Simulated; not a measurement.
Nudged elastic band run: C$_{3}$H$_{10}$MgO

Input:

```yaml
crystal:
  periodic: [false, false, false]
  atoms:
    - { symbol: Mg, position_ang: [-0.685118, 0.573635, -0.002136] }
    - { symbol: C, position_ang: [1.397, 0.671224, -0.511191] }
    - { symbol: C, position_ang: [2.171655, -0.641582, -0.316137] }
    - { symbol: C, position_ang: [-2.677312, 1.239691, 0.241714] }
    - { symbol: H, position_ang: [0.279181, -1.838514, 0.485549] }
    - { symbol: O, position_ang: [-0.596615, -1.430757, 0.583063] }
    - { symbol: H, position_ang: [1.902334, 1.465058, 0.075806] }
    - { symbol: H, position_ang: [1.52579, 1.000229, -1.562352] }
    - { symbol: H, position_ang: [2.157706, -0.985055, 0.738968] }
    - { symbol: H, position_ang: [1.762789, -1.468336, -0.933309] }
    - { symbol: H, position_ang: [3.245079, -0.588395, -0.584982] }
    - { symbol: H, position_ang: [-3.396484, 0.662307, -0.371688] }
    - { symbol: H, position_ang: [-2.837735, 2.299305, -0.029042] }
    - { symbol: H, position_ang: [-3.031881, 1.140618, 1.286178] }
    - { symbol: H, position_ang: [-1.216287, -2.09943, 0.899657] }
basis:
  gaussian: { orbitals: def2-SVP }
hamiltonian:
  xc: r2scan
  dispersion: d4
neb:
  order_check: false
  images: 7
  f_tol: 0.03
  max_iterations: 60
  final_atoms:
    - { symbol: Mg, position_ang: [-1.3655122, -0.36059542, 0.59487429] }
    - { symbol: C, position_ang: [2.23227197, -0.66629157, -0.29390592] }
    - { symbol: C, position_ang: [1.14377978, 0.36357916, -0.55256996] }
    - { symbol: C, position_ang: [-2.58032813, 1.26504818, 0.09358634] }
    - { symbol: H, position_ang: [1.82160955, -1.50383244, 0.28930096] }
    - { symbol: O, position_ang: [-0.52501177, -1.85362857, 1.14732465] }
    - { symbol: H, position_ang: [2.63536704, -1.06054867, -1.2394344] }
    - { symbol: H, position_ang: [3.06977306, -0.2237284, 0.26717524] }
    - { symbol: H, position_ang: [0.31037885, -0.07393816, -1.13599713] }
    - { symbol: H, position_ang: [0.75812871, 0.78535914, 0.39611538] }
    - { symbol: H, position_ang: [1.49141374, 1.22900967, -1.13854017] }
    - { symbol: H, position_ang: [-2.54702718, 1.48852798, -0.98838198] }
    - { symbol: H, position_ang: [-2.26663751, 2.1915759, 0.60843397] }
    - { symbol: H, position_ang: [-3.64386373, 1.11283928, 0.34854447] }
    - { symbol: H, position_ang: [-0.53424019, -2.69337809, 1.60357225] }
  initial_path:
    images:
      - { positions_ang: [[-0.685118, 0.573635, -0.002136], [1.397, 0.671224, -0.511191], [2.171655, -0.641582, -0.316137], [-2.677312, 1.239691, 0.241714], [0.279181, -1.838514, 0.485549], [-0.596615, -1.430757, 0.583063], [1.902334, 1.465058, 0.075806], [1.52579, 1.000229, -1.562352], [2.157706, -0.985055, 0.738968], [1.762789, -1.468336, -0.933309], [3.245079, -0.588395, -0.584982], [-3.396484, 0.662307, -0.371688], [-2.837735, 2.299305, -0.029042], [-3.031881, 1.140618, 1.286178], [-1.216287, -2.09943, 0.899657]] }
      - { positions_ang: [[-0.78306111, 0.47179006, 0.18702536], [1.40235815, 0.50364053, -0.28423542], [1.96600982, -0.55756626, -0.5115115], [-2.6213036, 1.23846577, 0.07876967], [0.38899244, -1.60762263, 0.66036022], [-0.45352088, -1.49386464, 0.91090888], [2.02782739, 1.02799627, 0.24920764], [1.47587495, 1.02127595, -1.02999742], [1.95656118, -1.08486474, 0.23675059], [1.43163634, -1.07367727, -1.08740096], [2.98585987, -0.41266726, -0.84679238], [-3.17699975, 0.68653145, -0.62521863], [-2.65061339, 2.28683106, -0.15856852], [-3.13678161, 1.17580172, 0.96814751], [-0.8127378, -2.18207203, 1.25265295]] }
      - { positions_ang: [[-0.88100422, 0.36994513, 0.37618672], [1.40771631, 0.33605707, -0.05727983], [1.76036463, -0.47355051, -0.706886], [-2.5652952, 1.23724054, -0.08417466], [0.49880388, -1.37673126, 0.83517145], [-0.31042676, -1.55697228, 1.23875476], [2.15332077, 0.59093453, 0.42260928], [1.42595991, 1.04232291, -0.49764284], [1.75541635, -1.18467447, -0.26546681], [1.10048369, -0.67901855, -1.24149292], [2.72664074, -0.23693951, -1.10860277], [-2.9575155, 0.7107559, -0.87874926], [-2.46349177, 2.27435713, -0.28809504], [-3.24168222, 1.21098544, 0.65011702], [-0.40918861, -2.26471405, 1.60564889]] }
      - { positions_ang: [[-0.97894732, 0.26810019, 0.56534808], [1.41307446, 0.1684736, 0.16967575], [1.55471945, -0.38953477, -0.9022605], [-2.5092868, 1.23601532, -0.24711899], [0.60861532, -1.14583989, 1.00998267], [-0.16733265, -1.62007992, 1.56660063], [2.27881416, 0.1538728, 0.59601092], [1.37604486, 1.06336986, 0.03471175], [1.55427153, -1.28448421, -0.76768422], [0.76933103, -0.28435982, -1.39558487], [2.46742162, -0.06121177, -1.37041315], [-2.73803126, 0.73498035, -1.13227989], [-2.27637016, 2.26188319, -0.41762156], [-3.34658284, 1.24616917, 0.33208654], [-0.00563941, -2.34735608, 1.95864484]] }
      - { positions_ang: [[-1.07689043, 0.16625525, 0.75450945], [1.41843261, 0.00089013, 0.39663134], [1.34907427, -0.30551903, -1.097635], [-2.45327839, 1.23479009, -0.41006332], [0.71842676, -0.91494853, 1.1847939], [-0.02423853, -1.68318755, 1.89444651], [2.40430755, -0.28318893, 0.76941256], [1.32612981, 1.08441681, 0.56706633], [1.35312671, -1.38429395, -1.26990162], [0.43817838, 0.1102989, -1.54967683], [2.20820249, 0.11451597, -1.63222353], [-2.51854701, 0.7592048, -1.38581052], [-2.08924854, 2.24940925, -0.54714808], [-3.45148345, 1.28135289, 0.01405605], [0.39790978, -2.4299981, 2.31164079]] }
      - { positions_ang: [[-1.14904587, 0.03454258, 0.71460066], [1.62189245, -0.16590529, 0.22399702], [1.29775064, -0.13824448, -0.96136874], [-2.48504083, 1.24235461, -0.28415091], [0.99422246, -1.06216951, 0.96092066], [-0.14943184, -1.72579781, 1.70766605], [2.46207242, -0.47752887, 0.26720082], [1.76204062, 0.75738051, 0.49209356], [1.09243975, -1.056705, -1.2364255], [0.51816596, 0.27906396, -1.06322878], [2.0290053, 0.3931394, -1.50880269], [-2.52566705, 0.94153559, -1.28645338], [-2.13359578, 2.23495092, -0.25825257], [-3.49957852, 1.23922449, 0.09767815], [0.16487229, -2.4958431, 2.13462365]] }
      - { positions_ang: [[-1.22120132, -0.09717009, 0.67469187], [1.82535229, -0.33270072, 0.05136271], [1.24642702, 0.02903007, -0.82510248], [-2.51680326, 1.24991913, -0.15823849], [1.27001816, -1.20939049, 0.73704743], [-0.27462515, -1.76840806, 1.52088558], [2.5198373, -0.6718688, -0.23501092], [2.19795144, 0.43034421, 0.41712079], [0.83175278, -0.72911606, -1.20294938], [0.59815354, 0.44782902, -0.57678073], [1.84980811, 0.67176282, -1.38538185], [-2.53278709, 1.12386639, -1.18709625], [-2.17794303, 2.22049258, 0.03064295], [-3.54767359, 1.19709608, 0.18130026], [-0.06816521, -2.56168809, 1.95760652]] }
      - { positions_ang: [[-1.29335676, -0.22888275, 0.63478308], [2.02881213, -0.49949614, -0.12127161], [1.1951034, 0.19630461, -0.68883622], [-2.54856569, 1.25748365, -0.03232607], [1.54581385, -1.35661146, 0.5131742], [-0.39981846, -1.81101831, 1.33410512], [2.57760217, -0.86620873, -0.73722266], [2.63386225, 0.10330791, 0.34214801], [0.57106582, -0.40152711, -1.16947325], [0.67814112, 0.61659408, -0.09033267], [1.67061093, 0.95038624, -1.26196101], [-2.53990714, 1.30619719, -1.08773911], [-2.22229027, 2.20603424, 0.31953846], [-3.59576866, 1.15496768, 0.26492236], [-0.3012027, -2.62753309, 1.78058938]] }
      - { positions_ang: [[-1.3655122, -0.36059542, 0.59487429], [2.23227197, -0.66629157, -0.29390592], [1.14377978, 0.36357916, -0.55256996], [-2.58032813, 1.26504818, 0.09358634], [1.82160955, -1.50383244, 0.28930096], [-0.52501177, -1.85362857, 1.14732465], [2.63536704, -1.06054867, -1.2394344], [3.06977306, -0.2237284, 0.26717524], [0.31037885, -0.07393816, -1.13599713], [0.75812871, 0.78535914, 0.39611538], [1.49141374, 1.22900967, -1.13854017], [-2.54702718, 1.48852798, -0.98838198], [-2.26663751, 2.1915759, 0.60843397], [-3.64386373, 1.11283928, 0.34854447], [-0.53424019, -2.69337809, 1.60357225]] }
```

Command:

```bash
$ dft run input.yaml --threads 4 --pin off --max-ram 5120MiB --backend cpu --events-out ev --progress --plain --runs-dir out
```

Output, in part (warnings, iteration lines, the closing report on the highest movable image, with atoms numbered from 0):

```
NEB end point (image 0): max|allowed force component| = 1.367e-2 eV/Å (the criterion of neb.relax_end_points is 1.000e-2)
NEB end point (image 8): max|allowed force component| = 6.302e-3 eV/Å (the criterion of neb.relax_end_points is 1.000e-2)
NEB iter   1: max|band force component| = 3.217e1 eV/Å  barrier→ = 16.0660 eV  barrier← = 17.0824 eV  Δτ_max = 0.2000 Å  (255 SCF iters)
NEB iter   2: max|band force component| = 1.004e1 eV/Å  barrier→ = 3.7932 eV  barrier← = 4.8095 eV  Δτ_max = 0.2000 Å  (239 SCF iters)
NEB iter   3: max|band force component| = 3.691e0 eV/Å  barrier→ = 1.2225 eV  barrier← = 2.2389 eV  Δτ_max = 0.1989 Å  (224 SCF iters)
NEB iter   4: max|band force component| = 1.369e0 eV/Å  barrier→ = 0.3416 eV  barrier← = 1.3580 eV  Δτ_max = 0.1983 Å  (215 SCF iters)
NEB iter   5: max|band force component| = 1.554e0 eV/Å  barrier→ = 0.3416 eV  barrier← = 1.3580 eV  Δτ_max = 0.1004 Å  (207 SCF iters)
NEB iter   6: max|band force component| = 1.539e0 eV/Å  barrier→ = 0.2679 eV  barrier← = 1.2843 eV  Δτ_max = 0.0995 Å  (206 SCF iters)
NEB iter   7: max|band force component| = 6.764e-1 eV/Å  barrier→ = 0.2469 eV  barrier← = 1.2632 eV  Δτ_max = 0.2000 Å  (205 SCF iters)
NEB iter   8: max|band force component| = 9.086e-1 eV/Å  barrier→ = 0.2113 eV  barrier← = 1.2277 eV  Δτ_max = 0.1007 Å  (201 SCF iters)
NEB iter   9: max|band force component| = 4.343e-1 eV/Å  barrier→ = 0.1905 eV  barrier← = 1.2068 eV  CI = image 3  Δτ_max = 0.1982 Å  (204 SCF iters)
NEB iter  10: max|band force component| = 8.035e-1 eV/Å  barrier→ = 0.2377 eV  barrier← = 1.2541 eV  CI = image 3  Δτ_max = 0.1001 Å  (212 SCF iters)
NEB iter  11: max|band force component| = 2.105e-1 eV/Å  barrier→ = 0.2473 eV  barrier← = 1.2637 eV  CI = image 3  Δτ_max = 0.1657 Å  (207 SCF iters)
NEB iter  12: max|band force component| = 5.329e-1 eV/Å  barrier→ = 0.3377 eV  barrier← = 1.3541 eV  CI = image 3  Δτ_max = 0.0843 Å  (207 SCF iters)
NEB iter  13: max|band force component| = 3.561e-1 eV/Å  barrier→ = 0.2909 eV  barrier← = 1.3073 eV  CI = image 3  Δτ_max = 0.0856 Å  (212 SCF iters)
NEB iter  14: max|band force component| = 2.071e-1 eV/Å  barrier→ = 0.2921 eV  barrier← = 1.3085 eV  CI = image 3  Δτ_max = 0.0853 Å  (208 SCF iters)
NEB iter  15: max|band force component| = 1.228e-1 eV/Å  barrier→ = 0.2884 eV  barrier← = 1.3048 eV  CI = image 3  Δτ_max = 0.0849 Å  (207 SCF iters)
NEB iter  16: max|band force component| = 7.046e-2 eV/Å  barrier→ = 0.2859 eV  barrier← = 1.3023 eV  CI = image 3  Δτ_max = 0.0849 Å  (212 SCF iters)
NEB iter  17: max|band force component| = 3.832e-2 eV/Å  barrier→ = 0.2846 eV  barrier← = 1.3009 eV  CI = image 3  Δτ_max = 0.0850 Å  (209 SCF iters)
NEB iter  18: max|band force component| = 4.915e-2 eV/Å  barrier→ = 0.2840 eV  barrier← = 1.3003 eV  CI = image 3  Δτ_max = 0.0425 Å  (210 SCF iters)
NEB iter  19: max|band force component| = 5.406e-2 eV/Å  barrier→ = 0.2838 eV  barrier← = 1.3002 eV  CI = image 3  Δτ_max = 0.0425 Å  (204 SCF iters)
NEB iter  20: max|band force component| = 5.042e-2 eV/Å  barrier→ = 0.2838 eV  barrier← = 1.3001 eV  CI = image 3  Δτ_max = 0.0849 Å  (198 SCF iters)
NEB iter  21: max|band force component| = 6.114e-2 eV/Å  barrier→ = 0.2837 eV  barrier← = 1.3000 eV  CI = image 3  Δτ_max = 0.0849 Å  (197 SCF iters)
NEB iter  22: max|band force component| = 6.208e-2 eV/Å  barrier→ = 0.2835 eV  barrier← = 1.2999 eV  CI = image 3  Δτ_max = 0.0848 Å  (197 SCF iters)
NEB iter  23: max|band force component| = 5.970e-2 eV/Å  barrier→ = 0.2834 eV  barrier← = 1.2997 eV  CI = image 3  Δτ_max = 0.0852 Å  (202 SCF iters)
NEB iter  24: max|band force component| = 6.142e-2 eV/Å  barrier→ = 0.2832 eV  barrier← = 1.2996 eV  CI = image 3  Δτ_max = 0.0848 Å  (197 SCF iters)
NEB iter  25: max|band force component| = 7.682e-2 eV/Å  barrier→ = 0.2831 eV  barrier← = 1.2995 eV  CI = image 3  Δτ_max = 0.0424 Å  (196 SCF iters)
NEB iter  26: max|band force component| = 5.359e-2 eV/Å  barrier→ = 0.2829 eV  barrier← = 1.2993 eV  CI = image 3  Δτ_max = 0.0424 Å  (199 SCF iters)
NEB iter  27: max|band force component| = 4.385e-2 eV/Å  barrier→ = 0.2828 eV  barrier← = 1.2991 eV  CI = image 3  Δτ_max = 0.0424 Å  (196 SCF iters)
NEB iter  28: max|band force component| = 4.516e-2 eV/Å  barrier→ = 0.2825 eV  barrier← = 1.2989 eV  CI = image 3  Δτ_max = 0.0212 Å  (197 SCF iters)
NEB iter  29: max|band force component| = 3.887e-2 eV/Å  barrier→ = 0.2821 eV  barrier← = 1.2985 eV  CI = image 3  Δτ_max = 0.0212 Å  (198 SCF iters)
NEB iter  30: max|band force component| = 6.410e-2 eV/Å  barrier→ = 0.2816 eV  barrier← = 1.2980 eV  CI = image 3  Δτ_max = 0.0107 Å  (195 SCF iters)
NEB iter  31: max|band force component| = 4.258e-2 eV/Å  barrier→ = 0.2814 eV  barrier← = 1.2978 eV  CI = image 3  Δτ_max = 0.0106 Å  (199 SCF iters)
NEB iter  32: max|band force component| = 1.916e-2 eV/Å  barrier→ = 0.2811 eV  barrier← = 1.2975 eV  CI = image 3  Δτ_max = 0.0000 Å  (404 SCF iters)
Total energy: -10755.72656532 eV, -395.2656607824 hartree
Atom 0 at    -0.836331     0.147217     0.509746 Å, force    -0.000037    -0.001787    -0.001715 eV/Å
Atom 1 at     1.402205     0.091053     0.298188 Å, force     0.000929    -0.010911     0.003954 eV/Å
Atom 2 at     1.669513    -0.358499    -1.148891 Å, force     0.000078     0.000419    -0.000692 eV/Å
Atom 3 at    -2.527464     1.119860    -0.252025 Å, force     0.000685    -0.000585    -0.000307 eV/Å
Atom 4 at     0.585405    -0.916452     1.267558 Å, force     0.004543     0.011614    -0.005182 eV/Å
Atom 5 at    -0.334680    -1.308342     1.752584 Å, force     0.003632     0.007044     0.013521 eV/Å
Atom 6 at     2.236060    -0.257166     0.939848 Å, force    -0.000024     0.000679    -0.001191 eV/Å
Atom 7 at     1.507416     1.196423     0.368787 Å, force    -0.003731     0.000167     0.001081 eV/Å
Atom 8 at     1.629447    -1.458018    -1.245408 Å, force     0.000094     0.000002     0.000888 eV/Å
Atom 9 at     0.921784     0.039670    -1.861087 Å, force    -0.000529     0.000025    -0.000902 eV/Å
Atom 10 at     2.655483    -0.044169    -1.538691 Å, force    -0.000373     0.000432     0.000265 eV/Å
Atom 11 at    -3.098548     0.486583    -0.955838 Å, force    -0.000909     0.000459     0.000081 eV/Å
Atom 12 at    -2.278351     2.044830    -0.802674 Å, force     0.000511    -0.000777     0.000055 eV/Å
Atom 13 at    -3.238967     1.412477     0.541702 Å, force    -0.000094    -0.000058    -0.000196 eV/Å
Atom 14 at    -0.292871    -2.195467     2.126301 Å, force    -0.004776    -0.006722    -0.009660 eV/Å
Dipole moment:     0.167186    -0.433923     0.270085 e Å
```

It converged. The profile has 2 maxima (images 3, 7) with wells between them (image 6): this band takes more than one step, which may be the mechanism or a detour left from its start path. Neighbouring images differ by up to 1.3 eV, so the band resolves the path poorly. A vibrational analysis at the climbing image gives one clearly imaginary mode, 599i cm⁻¹: a first-order saddle point. The orbitals stay closed-shell, which can raise the energy where a bond breaks towards radicals; this wasn't checked here.

Final band (atoms are numbered from 1 in the order of the input):

```
image  path coordinate (Å)  energy (kJ/mol)  Mg1–C2 (Å)  H5–O6 (Å)  C2–H5 (Å)
    0                 0.00              0.0        2.15       0.97       2.92
    1                 2.21              4.1        2.14       0.97       3.13
    2                 4.42              7.2        2.14       0.97       3.01
    3                 6.63             27.1        2.25       1.11       1.62
    4                 9.01            -95.6        2.90       2.39       1.11
    5                11.39            -96.2        2.88       2.68       1.11
    6                13.77            -96.5        3.21       3.15       1.11
    7                16.15            -94.7        3.59       2.71       1.10
    8                18.53            -98.1        3.72       2.52       1.10
```

Time of the run: 15 min on 4 threads of Arm Neoverse N1 (shared host), peak memory 0.21 GiB.
